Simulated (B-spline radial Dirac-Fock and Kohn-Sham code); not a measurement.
**Magnetic form factor of the 4d shell of Th⁴⁵⁺**

System: Th⁴⁵⁺, configuration [Kr] 4d9.

The run's input, task.json:

```json
{"items": [{
  "Z": 90,
  "q": 45,
  "cfg": [[1, 0, 2], [2, 0, 2], [2, 1, 6], [3, 0, 2], [3, 1, 6], [3, 2, 10], [4, 0, 2], [4, 1, 6], [4, 2, 9]],
  "A": 232,
  "rrms": 5.7848,
  "do": ["scatter"],
  "s": [0.0, 0.05, 0.1, 0.15, 0.2, 0.25, 0.3, 0.35, 0.4, 0.45, 0.5, 0.6, 0.7, 0.8, 0.9, 1.0, 1.1, 1.2, 1.4, 1.6, 1.8, 2.0, 2.5, 3.0, 3.5, 4.0, 5.0, 6.0],
  "pz": [0, 0.1, 0.2, 0.3, 0.4, 0.5, 0.6, 0.8, 1.0, 1.2, 1.4, 1.6, 1.8, 2.0, 2.5, 3.0, 4.0, 5.0, 7.0, 10.0, 15.0, 20.0, 30.0, 40.0, 60.0, 100.0],
  "hv_scatter": [1000, 5000, 8047.8, 10000, 17479.3, 20000, 50000, 200000]
}]}
```

Run with: `python xray_run.py task.json out`

Model: relativistic Hartree-Fock (Dirac-Fock) wave functions, averaged over the configuration. Program: a B-spline atomic structure program. ⟨j_K⟩ is the integral of the 4d radial density with the spherical Bessel function j_K(4πsr), s = sin θ/λ.

```tsv
s (Å⁻¹)	⟨j0⟩	⟨j2⟩	⟨j4⟩
0	1.0000	0.0000	0.0000
0.05	0.9977	0.0009	0.0000
0.1	0.9910	0.0036	0.0000
0.15	0.9798	0.0080	0.0000
0.2	0.9644	0.0142	0.0001
0.25	0.9448	0.0218	0.0002
0.3	0.9214	0.0310	0.0004
0.35	0.8944	0.0414	0.0006
0.4	0.8641	0.0529	0.0011
0.45	0.8308	0.0653	0.0017
0.5	0.7949	0.0785	0.0025
0.6	0.7169	0.1063	0.0050
0.7	0.6333	0.1344	0.0087
0.8	0.5473	0.1613	0.0139
0.9	0.4619	0.1854	0.0205
1	0.3797	0.2057	0.0287
1.1	0.3032	0.2211	0.0381
1.2	0.2339	0.2312	0.0486
1.4	0.1217	0.2348	0.0714
1.6	0.0467	0.2184	0.0937
```

Radial moments of the shell: ⟨r²⟩ = 0.1228, ⟨r⁴⟩ = 0.02211, ⟨r⁶⟩ = 0.005255 in powers of bohr.

Values without a named source are computed, but for edge energies of neutral atoms, which are taken from tables.
